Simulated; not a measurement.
Values are calculated unless marked as measured or tabulated.
Cm II, 95 electrons, occupied as [Rn] 5f7 7s2.

Level of theory: non-relativistic Kohn-Sham, Tao-Mo meta-GGA, spin-polarised, spherical densities, point nucleus; open shells are filled with parallel spins first (spin-orbit coupling, left out, can overturn this in heavy ions); meta-GGA in the generalised Kohn-Sham scheme; relativity is left out, which matters for an element this heavy (a radial shooting solver on a logarithmic mesh with Libxc functionals).

Energy parts (hartree):
part                       energy
total                 -28394.5342
kinetic                28389.2030
electron-nucleus      -67327.8841
Hartree                11008.3903
exchange-correlation    -464.2434

Orbitals (lengths in bohr, moments of r in powers of bohr; r(max) is where P^2 peaks):
1s up: occ. 1; eigenvalue (hartree) -4035.197; <r^4> 2.758e-07; r(max) 0.01046; <1/r> 95.46
1s down: occ. 1; eigenvalue (hartree) -4035.197; <r^4> 2.758e-07; r(max) 0.01046; <1/r> 95.46
2s up: occ. 1; eigenvalue (hartree) -706.1509; <r^4> 0.00004287; r(max) 0.05650; <1/r> 22.67
2s down: occ. 1; eigenvalue (hartree) -706.1484; <r^4> 0.00004287; r(max) 0.05650; <1/r> 22.67
2p up: occ. 3; eigenvalue (hartree) -683.9387; <r^4> 0.00002654; r(max) 0.04372; <1/r> 22.72
2p down: occ. 3; eigenvalue (hartree) -683.9373; <r^4> 0.00002653; r(max) 0.04372; <1/r> 22.72
3s up: occ. 1; eigenvalue (hartree) -180.7444; <r^4> 0.001360; r(max) 0.1523; <1/r> 8.963
3s down: occ. 1; eigenvalue (hartree) -180.7004; <r^4> 0.001360; r(max) 0.1523; <1/r> 8.964
3p up: occ. 3; eigenvalue (hartree) -169.8407; <r^4> 0.001176; r(max) 0.1426; <1/r> 8.928
3p down: occ. 3; eigenvalue (hartree) -169.8007; <r^4> 0.001176; r(max) 0.1426; <1/r> 8.929
3d up: occ. 5; eigenvalue (hartree) -149.6213; <r^4> 0.0007437; r(max) 0.1109; <1/r> 8.884
3d down: occ. 5; eigenvalue (hartree) -149.5920; <r^4> 0.0007434; r(max) 0.1109; <1/r> 8.885
4s up: occ. 1; eigenvalue (hartree) -46.90926; <r^4> 0.02544; r(max) 0.3302; <1/r> 4.096
4s down: occ. 1; eigenvalue (hartree) -46.89755; <r^4> 0.02541; r(max) 0.3302; <1/r> 4.096
4p up: occ. 3; eigenvalue (hartree) -41.80375; <r^4> 0.02596; r(max) 0.3266; <1/r> 4.021
4p down: occ. 3; eigenvalue (hartree) -41.78952; <r^4> 0.02592; r(max) 0.3266; <1/r> 4.021
4d up: occ. 5; eigenvalue (hartree) -32.31186; <r^4> 0.02638; r(max) 0.3134; <1/r> 3.876
4d down: occ. 5; eigenvalue (hartree) -32.29129; <r^4> 0.02633; r(max) 0.3135; <1/r> 3.876
4f up: occ. 7; eigenvalue (hartree) -19.11070; <r^4> 0.02534; r(max) 0.2636; <1/r> 3.655
4f down: occ. 7; eigenvalue (hartree) -19.07473; <r^4> 0.02525; r(max) 0.2637; <1/r> 3.655
5s up: occ. 1; eigenvalue (hartree) -10.61893; <r^4> 0.4311; r(max) 0.6722; <1/r> 1.920
5s down: occ. 1; eigenvalue (hartree) -10.48363; <r^4> 0.4257; r(max) 0.6709; <1/r> 1.928
5p up: occ. 3; eigenvalue (hartree) -8.59397; <r^4> 0.5150; r(max) 0.6905; <1/r> 1.832
5p down: occ. 3; eigenvalue (hartree) -8.44730; <r^4> 0.5082; r(max) 0.6888; <1/r> 1.841
5d up: occ. 5; eigenvalue (hartree) -5.03445; <r^4> 0.8097; r(max) 0.7351; <1/r> 1.636
5d down: occ. 5; eigenvalue (hartree) -4.86491; <r^4> 0.8038; r(max) 0.7317; <1/r> 1.646
6s up: occ. 1; eigenvalue (hartree) -1.80978; <r^4> 10.53; r(max) 1.431; <1/r> 0.8254
6s down: occ. 1; eigenvalue (hartree) -1.70145; <r^4> 11.57; r(max) 1.453; <1/r> 0.8009
6p up: occ. 3; eigenvalue (hartree) -1.23041; <r^4> 16.97; r(max) 1.556; <1/r> 0.7366
6p down: occ. 3; eigenvalue (hartree) -1.14705; <r^4> 18.98; r(max) 1.581; <1/r> 0.7121
5f up: occ. 7; eigenvalue (hartree) -0.91977; <r^4> 4.011; r(max) 0.8752; <1/r> 1.187
5f down: occ. 0; eigenvalue (hartree) -0.74154; <r^4> 4.920; r(max) 0.8704; <1/r> 1.169
6d up: occ. 0; eigenvalue (hartree) -0.41024; <r^4> 90.28; r(max) 2.005; <1/r> 0.5109
6d down: occ. 0; eigenvalue (hartree) -0.37219; <r^4> 112.8; r(max) 2.073; <1/r> 0.4840
7s up: occ. 1; eigenvalue (hartree) -0.34193; <r^4> 432.9; r(max) 3.584; <1/r> 0.3094
7s down: occ. 1; eigenvalue (hartree) -0.32731; <r^4> 489.5; r(max) 3.694; <1/r> 0.2983
7p up: occ. 0; eigenvalue (hartree) -0.23309; <r^4> 811.1; r(max) 4.114; <1/r> 0.2651
7p down: occ. 0; eigenvalue (hartree) -0.22462; <r^4> 907.9; r(max) 4.237; <1/r> 0.2569

The highest occupied level is 7s down at -8.907 eV. The configuration is held as typed, so some empty levels lie below it. The density falls to 0.001 e/bohr^3 at r = 5.20 bohr. The spin density at the nucleus is 3.078 e/bohr^3 (1s 0.010, 2s -0.410, 3s -1.582, 4s 0.397, 5s -4.825, 6s 8.249, 7s 1.239). Summed over all electrons, <r^2> = 89.19 bohr^2, which gives a Langevin (diamagnetic) susceptibility term of -70.6 x 10^-6 cm^3/mol.

Time and hardware: the calculation behind this needed 0.29 s of wall time on one thread (processor not recorded).
